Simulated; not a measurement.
Program: an electronic-structure code.

Input:

```yaml
crystal:
  periodic: [false, false, false]
  atoms:
    - { symbol: O, position_ang: [-0.337886, -1.96159, -1.362912] }
    - { symbol: Al, position_ang: [-0.878729, -0.444676, -0.79405] }
    - { symbol: C, position_ang: [-0.039393, 0.269098, 0.813738] }
    - { symbol: O, position_ang: [-0.646065, 1.238396, 1.634471] }
    - { symbol: F, position_ang: [1.08988, -0.204466, 1.447973] }
    - { symbol: S, position_ang: [0.700815, 1.203505, -0.939458] }
    - { symbol: H, position_ang: [0.535344, -2.157194, -0.8781] }
    - { symbol: H, position_ang: [-2.229483, 0.059601, -1.144387] }
    - { symbol: H, position_ang: [0.121829, 1.574774, 2.226141] }
    - { symbol: H, position_ang: [-0.187886, -1.86159, -1.362912] }
basis:
  gaussian: { orbitals: STO-3G }
hamiltonian:
  xc: cam_b3lyp
neb:
  order_check: false
  images: 1
  f_tol: 0.03
  max_iterations: 8
  climbing: false
  final_atoms:
    - { symbol: O, position_ang: [0.15393472, -1.97322921, -1.06891069] }
    - { symbol: Al, position_ang: [-0.6826966, -0.5309583, -0.68331901] }
    - { symbol: C, position_ang: [0.02864743, 0.33862202, 0.90215783] }
    - { symbol: O, position_ang: [-0.69130306, 1.3011639, 1.63566408] }
    - { symbol: F, position_ang: [1.17010245, 0.01447656, 1.59840066] }
    - { symbol: S, position_ang: [0.73836314, 1.23532138, -0.89299405] }
    - { symbol: H, position_ang: [-0.43973816, -2.45284795, -1.74059031] }
    - { symbol: H, position_ang: [-2.07583024, -0.19951348, -1.08711531] }
    - { symbol: H, position_ang: [0.02004436, 1.73678168, 2.23359982] }
    - { symbol: H, position_ang: [1.86147595, 0.47918441, -0.89399203] }
  initial_path: idpp
```

Run as:

```bash
$ dft run input.yaml --threads 1 --pin off --max-ram 2048MiB --backend cpu --events-out ev --progress --plain --runs-dir out
```

What happens when this is run, and what is wrong with the input?

The last atom was typed 0.18 Å from the first. The program accepted the input, but its numbers aren't properties of this system. The run ended unconverged.

```
WARN: NEB end point (image 0): max|allowed force component| = 2.240e3 eV/Å (the criterion of neb.relax_end_points is 1.000e-2). That is over neb.f_tol: it is no minimum, so the barrier can be far off. Relax it first
NEB end point (image 2): max|allowed force component| = 1.559e-2 eV/Å (the criterion of neb.relax_end_points is 1.000e-2)
NEB iter   1: max|band force component| = 4.792e0 eV/Å  barrier→ = 0.0000 eV  barrier← = 303.5607 eV  Δτ_max = 0.1963 Å  (81 SCF iters)
NEB iter   2: max|band force component| = 2.955e0 eV/Å  barrier→ = 0.0000 eV  barrier← = 303.5607 eV  Δτ_max = 0.2000 Å  (35 SCF iters)
NEB iter   3: max|band force component| = 2.460e0 eV/Å  barrier→ = 0.0000 eV  barrier← = 303.5607 eV  Δτ_max = 0.2000 Å  (28 SCF iters)
NEB iter   4: max|band force component| = 1.441e0 eV/Å  barrier→ = 0.0000 eV  barrier← = 303.5607 eV  Δτ_max = 0.2000 Å  (26 SCF iters)
NEB iter   5: max|band force component| = 1.001e0 eV/Å  barrier→ = 0.0000 eV  barrier← = 303.5607 eV  Δτ_max = 0.0703 Å  (26 SCF iters)
NEB iter   6: max|band force component| = 5.419e-1 eV/Å  barrier→ = 0.0000 eV  barrier← = 303.5607 eV  Δτ_max = 0.0749 Å  (27 SCF iters)
NEB iter   7: max|band force component| = 2.027e-1 eV/Å  barrier→ = 0.0000 eV  barrier← = 303.5607 eV  Δτ_max = 0.1153 Å  (26 SCF iters)
NEB iter   8: max|band force component| = 2.164e-1 eV/Å  barrier→ = 0.0000 eV  barrier← = 303.5607 eV  Δτ_max = 0.0576 Å  (26 SCF iters)
Error: NEB band did not converge after 8 iterations: max|band force component| = 2.16e-1 eV/Å (threshold 3.0e-2); raise `neb.max_iterations` in a new run, which can start from the last band evaluated (`neb.initial_path`, with `crystal.atoms` and `neb.final_atoms` set to its first and last images), …
```

The CAM-B3LYP/STO-3G path search behind this (10 atoms in its input) lasted 13 s of wall time on one thread of AMD EPYC 9R45 (Zen 5), with a peak memory of 0.15 GiB. The host was shared, so the time is rough. The program was a development build.
